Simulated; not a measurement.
Input for the program:
Input:
```yaml
crystal:
  periodic: [false, false, false]
  atoms:
    - {symbol: Ge, position_ang: [0.01662620, 0.00626078, 1.00353305]}
    - {symbol: Br, position_ang: [1.08727208, -1.65040649, -0.46661885]}
    - {symbol: Br, position_ang: [-1.10247318, 1.64468236, -0.45089707]}
basis:
  gaussian:
    orbitals: pcseg-1.json
hamiltonian:
  xc: cam_b3lyp
magnetization: {spin_polarized: true, initial_magnetization: 2}
```
The basis file holds pcseg-1 in the JSON format of the Basis Set Exchange.

### Question
What is the computed number of basis functions (unnamed code with CAM-B3LYP/pcseg-1)?

### Answer
81

### Question
The run holds GeBr₂ in its triplet state, which is an excited state: the ground state is a singlet. Predict the triplet's total energy from non-relativistic CAM-B3LYP/pcseg-1.

### Answer
-7224.8634 Eh
